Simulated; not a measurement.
# Reading a saddle point

A first-order saddle point of CH4Cl3Ga, singlet, PBE0-D4/def2-TZVP, with one imaginary mode of 1018i cm⁻¹:

```xyz
9
angstrom
Ga -0.6613 -0.2697 -0.7852
Cl 1.0786 1.1615 -1.6528
Cl -0.4517 -2.2081 -1.6487
Cl -2.5340 0.7411 -0.9100
H 0.9044 0.6722 -0.2268
C 0.3280 -0.0100 1.0180
H 1.2968 0.4592 1.2476
H -0.4091 0.5051 1.6342
H 0.4481 -1.0513 1.3235
```

Program: an electronic-structure code. Basis: def2-TZVPP and def2-QZVPP. Cores are frozen in the correlated methods. Filled d shells of the heavier atoms are correlated. The def2 sets are not built for correlating such inner shells, so the correlated values are less sure here. Extrapolation: Hartree–Fock as exp(−7.88 √X), correlation as X^−2.97.

Question: Which contacts change along the imaginary mode, and what lies on either side? (Judge from chemistry; the calculation decides.)

Answer: By the calculation: The step is GaCl₃ ([Cl][Ga]([Cl])[Cl]) + CH₄ → CH₃Cl₂Ga ([CH3][Ga]([Cl])[Cl]) + HCl, with the molecules in contact on both sides. Shortening one way: Ga1–C6, Cl2–H5; lengthening the same way: Ga1–Cl2, H5–C6.
```json
{"pair": "Ga1–C6", "one side (Å)": "3.15", "saddle (Å)": "2.07", "other side (Å)": "1.94"}
{"pair": "Cl2–H5", "one side (Å)": "3.03", "saddle (Å)": "1.52", "other side (Å)": "1.29"}
{"pair": "Ga1–Cl2", "one side (Å)": "2.12", "saddle (Å)": "2.41", "other side (Å)": "2.77"}
{"pair": "H5–C6", "one side (Å)": "1.09", "saddle (Å)": "1.53", "other side (Å)": "4.04"}
```

Question: Which side is lower, and how far does the saddle lie above each? (To be estimated.)

Answer: The calculation gives: The side with Ga1–Cl2, H5–C6 short is lower by 21.07 kcal/mol; the saddle lies 42.76 kcal/mol above it and 21.69 kcal/mol above the other (CCSD(T) at an estimated basis limit (MP2 extrapolated from triple and quadruple zeta, plus CCSD(T) − MP2 in triple zeta); electronic energies).

The T1 diagnostic stays at or below 0.011.

Labels in which every atom is bracketed show which atoms are joined, not bond orders.

For scale, one of the runs: CCSD(T)/def2-TZVPP, 261 basis functions, launched by `dft run in.yaml --threads 8 --pin off --events-out ev --progress --plain --max-ram 19148MiB`. Hardware: 8 CPU threads of an Arm Neoverse V2, shared host. Wall time 2.3 min; peak host memory 5.8 GiB.
